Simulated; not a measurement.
`CCC(C)(CC(C)(C)C(=O)OC)C(=O)OC` was relaxed with PBE-D4 (def2-SVP) in these states: charge -1 doublet, neutral singlet. The geometries follow in no particular order.

A:

```xyz
38

C     0.318   -1.123   -2.986
C    -0.231    0.256   -2.622
C    -0.513    0.557   -1.107
C    -0.954    2.027   -1.021
C     0.765    0.225   -0.295
C     0.871    0.601    1.218
C     1.158    2.094    1.454
C    -0.366    0.154    2.026
C     2.100   -0.174    1.736
O     3.157    0.320    2.083
O     1.877   -1.514    1.749
C     2.976   -2.315    2.193
C    -1.631   -0.409   -0.695
O    -1.479   -1.597   -0.467
O    -2.851    0.187   -0.669
C    -3.947   -0.680   -0.352
H    -0.336   -1.937   -2.616
H     1.329   -1.294   -2.567
H     0.399   -1.220   -4.088
H    -1.178    0.438   -3.174
H     0.475    1.043   -2.969
H    -1.759    2.235   -1.752
H    -1.347    2.296   -0.023
H    -0.099    2.693   -1.251
H     1.628    0.693   -0.817
H     0.900   -0.871   -0.368
H     2.017    2.437    0.846
H     1.421    2.271    2.515
H     0.281    2.719    1.209
H    -0.217    0.363    3.105
H    -1.266    0.715    1.705
H    -0.563   -0.925    1.899
H     3.854   -2.189    1.526
H     2.622   -3.362    2.168
H     3.283   -2.033    3.220
H    -4.857   -0.055   -0.402
H    -3.827   -1.108    0.664
H    -4.010   -1.519   -1.073
```

B:

```
atom   x (Å)   y (Å)   z (Å)
  C1  -3.060   0.693  -0.857
  C2  -1.901   0.536  -1.845
  C3  -0.447   0.551  -1.262
  C4   0.498   0.336  -2.455
  C5  -0.398  -0.626  -0.202
  C6   0.913  -1.134   0.472
  C7   1.844  -1.892  -0.490
  C8   1.681   0.020   1.158
  C9   0.438  -2.149   1.509
 O10   0.567  -3.383   1.474
 O11  -0.253  -1.527   2.553
 C12  -0.837  -2.414   3.480
 C13  -0.214   1.897  -0.590
 O14  -0.813   2.273   0.453
 O15   1.098   2.405  -0.877
 C16   1.388   3.617  -0.229
 H17  -2.882   1.574  -0.208
 H18  -3.159  -0.191  -0.195
 H19  -4.024   0.814  -1.397
 H20  -1.951   1.358  -2.593
 H21  -2.024  -0.415  -2.418
 H22   0.310   1.112  -3.228
 H23   1.560   0.424  -2.166
 H24   0.331  -0.663  -2.913
 H25  -0.897  -1.516  -0.651
 H26  -1.044  -0.275   0.629
 H27   1.291  -2.678  -1.042
 H28   2.647  -2.401   0.082
 H29   2.313  -1.206  -1.219
 H30   2.518  -0.384   1.767
 H31   2.090   0.728   0.406
 H32   1.006   0.600   1.816
 H33  -1.614  -3.060   3.011
 H34  -1.303  -1.790   4.268
 H35  -0.084  -3.098   3.934
 H36   2.480   3.795  -0.321
 H37   1.090   3.591   0.842
 H38   0.842   4.479  -0.699
```

Judge from the bond lengths which geometry belongs to which state (an estimate).

A is the neutral singlet (C13–O15 1.358 Å, C13–O14 1.219 Å, C9–O11 1.359 Å); B is the charge -1 doublet (C13–O15 1.436 Å, C13–O14 1.260 Å, C9–O11 1.397 Å).

At PBE-D4/def2-SVP the highest occupied level of the relaxed charge -1 doublet lies above zero (up to 2.73 eV). By energy differences it is unbound by 1.14 eV (each at its own geometry, against the charge 0 singlet, at PBE0-D4/def2-TZVP) and held by the finite basis.

Time and hardware: of two timed runs behind this (PBE-D4/def2-SVP relaxation; inputs of 38 atoms), the shorter took 54 s of wall time and the longer 79 s, on one NVIDIA H100 GPU, with 2 threads of AMD EPYC 7R13. Launch command: `dft run in.yaml --threads 2 --pin off --events-out ev --progress --plain --max-ram 22528MiB --backend cuda --devices 0, --max-vram 18GiB`. The hosts and some GPUs were shared, so the times are rough. The program was a development build.
